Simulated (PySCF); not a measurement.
Job file and geometry (Å, from PBE0-D3(BJ)/def2-SVP) of an NMR shielding run on SMILES CC#[N]->[Ga]([CH2]C)([CH2]C)[CH2]C, C8H18GaN, PySCF, GIAO PBE/pcSseg-1 Ga:pcSseg-2 NMR shielding, non-relativistic, gas phase; density fitting, a coarse starting grid and PySCF grid level 2 are the driver's defaults:

```
$ OMP_NUM_THREADS=2 python probes_run.py task.json out

{"job": {"kind": "nmr", "xc": "PBE", "basis": {"default": "pcSseg-1", "Ga": "pcSseg-2"}, "pop": false}, "charge": 0, "multiplicity": 1}
Ga     0.010664    -0.017745    -0.945214
N     -0.022525     0.028620     1.247089
C     -0.044522     0.055422     2.399156
C     -0.069528     0.086110     3.846496
H      0.579576     0.893965     4.213584
H      0.290199    -0.872795     4.245892
H     -1.095831     0.261152     4.199116
C      1.976755     0.253073    -1.178308
C      2.844287    -0.877051    -0.633922
H      2.263334     1.214624    -0.716847
H      2.164444     0.385133    -2.259609
H      3.924765    -0.709125    -0.791145
H      2.700495    -1.014428     0.451944
H      2.597905    -1.843413    -1.104026
C     -1.209572     1.537300    -1.244349
C     -0.681856     2.870986    -0.726987
H     -2.192799     1.310726    -0.795534
H     -1.397325     1.603012    -2.331681
H     -1.372188     3.713236    -0.912886
H     -0.500747     2.844434     0.361609
H      0.280845     3.137522    -1.193839
C     -0.723009    -1.866231    -1.149245
C     -2.142446    -2.048244    -0.621155
H     -0.035048    -2.576841    -0.657818
H     -0.685596    -2.124034    -2.223337
H     -2.517670    -3.081149    -0.732736
H     -2.215236    -1.796804     0.451098
H     -2.857351    -1.390464    -1.142776
```

Problem. What does the program print?

Solution. 
```
coarse grid: 98472 points
cycle   1  E = -2294.1307242556  dE = -1.277e-01  |g| = 1.689e+00  |ddm| = 4.627e+00
cycle   2  E = -2293.2066124736  dE =  9.241e-01  |g| = 2.919e+00  |ddm| = 2.802e+00
cycle   3  E = -2294.3930775313  dE = -1.186e+00  |g| = 6.395e-01  |ddm| = 2.148e+00
cycle   4  E = -2294.4703267889  dE = -7.725e-02  |g| = 2.767e-01  |ddm| = 4.822e-01
cycle   5  E = -2294.4842933638  dE = -1.397e-02  |g| = 6.704e-02  |ddm| = 2.009e-01
cycle   6  E = -2294.4855070244  dE = -1.214e-03  |g| = 1.222e-02  |ddm| = 7.131e-02
cycle   7  E = -2294.4855319183  dE = -2.489e-05  |g| = 5.620e-03  |ddm| = 1.557e-02
cycle   8  E = -2294.4855391241  dE = -7.206e-06  |g| = 1.271e-03  |ddm| = 6.085e-03
final grid: 210648 points
cycle   9  E = -2294.4855180386  dE =  3.440e-07  |g| = 2.124e-03  |ddm| = 5.874e-03
cycle  10  E = -2294.4855129791  dE =  5.059e-06  |g| = 5.332e-03  |ddm| = 4.259e-03
cycle  11  E = -2294.4855185910  dE = -5.612e-06  |g| = 1.409e-03  |ddm| = 3.208e-03
cycle  12  E = -2294.4855190207  dE = -4.297e-07  |g| = 1.016e-04  |ddm| = 1.005e-03
cycle  13  E = -2294.4855190225  dE = -1.804e-09  |g| = 2.413e-05  |ddm| = 9.655e-05
cycle  14  E = -2294.4855190226  dE = -1.201e-10  |g| = 3.351e-06  |ddm| = 2.136e-05
converged SCF energy = -2294.4855190226

GIAO shielding tensors (ppm)
atom      isotropic    diamagn.    paramagn.     s11        s22        s33       span
  0 Ga    1252.788    2645.871   -1393.084   1214.571   1271.010   1272.782     58.210
  1 N        1.637     338.067    -336.430   -154.888   -154.797    314.596    469.484
  2 C       59.976     275.069    -215.093    -47.294    -47.217    274.438    321.732
  3 C      179.243     251.072     -71.829    170.191    170.205    197.333     27.142
  4 H       29.110      27.552       1.558     24.135     27.338     35.858     11.722
  5 H       29.109      27.568       1.541     24.130     27.347     35.849     11.719
  6 H       29.114      27.544       1.570     24.141     27.347     35.855     11.714
  7 C      175.215     252.215     -77.000    164.813    174.863    185.969     21.156
  8 C      166.094     246.123     -80.029    156.791    160.391    181.099     24.307
  9 H       30.564      33.746      -3.182     25.468     30.578     35.646     10.178
 10 H       31.180      31.287      -0.106     26.014     29.890     37.636     11.622
 11 H       29.764      27.326       2.439     24.412     27.084     37.797     13.385
 12 H       30.345      33.101      -2.757     25.425     30.316     35.293      9.868
 13 H       30.041      30.836      -0.795     25.098     29.550     35.476     10.378
 14 C      175.269     252.165     -76.896    165.179    174.578    186.050     20.871
 15 C      166.132     246.141     -80.009    156.737    160.418    181.242     24.505
 16 H       30.570      33.723      -3.153     25.444     30.586     35.681     10.238
 17 H       31.183      31.267      -0.083     26.072     29.828     37.650     11.578
 18 H       29.763      27.345       2.418     24.424     27.065     37.799     13.374
 19 H       30.347      33.152      -2.805     25.379     30.397     35.265      9.886
 20 H       30.038      30.845      -0.807     25.131     29.481     35.503     10.372
 21 C      175.317     252.161     -76.844    165.032    174.906    186.013     20.982
 22 C      166.082     246.175     -80.093    156.730    160.380    181.135     24.405
 23 H       30.573      33.772      -3.200     25.439     30.600     35.679     10.240
 24 H       31.171      31.273      -0.102     26.051     29.829     37.632     11.581
 25 H       29.762      27.401       2.361     24.426     27.075     37.786     13.360
 26 H       30.343      33.231      -2.887     25.341     30.489     35.200      9.859
 27 H       30.038      30.800      -0.762     25.200     29.358     35.556     10.355
```

Problem. Turn these shieldings into chemical shifts. δ = σ(ref) − σ, references computed at the same level: ⁷¹Ga (σ = 1747.17 ppm) against [Ga(H2O)6]3+; ¹⁵N (σ = 265.06 ppm) against NH3; TMS for ¹³C (σ = 180.03 ppm) and ¹H (σ = 31.20 ppm).

Solution. Averaging equivalent atoms: Ga 0: 494; N 1: 263.4; C 2: 120.1; C 8/15/22: 13.9; C 7/14/21: 4.8; C 3: 0.8; H 4/5/6: 2.09; H 11/12/13/18/19/20/25/26/27: 1.15; H 9/10/16/17/23/24: 0.32 ppm. Experimental scales use liquid or dissolved standards, which lie at an offset from isolated NH3 (liquid NH3: subtract about 20 ppm). Unscaled 15N shifts of sp2 nitrogen come out 20 to 40 ppm too high even then.

Relativistic effects, spin–orbit coupling among them, are left out; they matter for Ga and for the light atoms bonded to it.

Size and cost of the density-fitted run: 306 basis functions; peak memory 2.3 GiB.

Run time: the PBE/pcSseg-1 Ga:pcSseg-2 NMR shielding run behind this (28 atoms in its input) took 48 s of wall time on 2 threads of Intel Xeon 6975P-C. The host was shared with other jobs, which can slow a run.
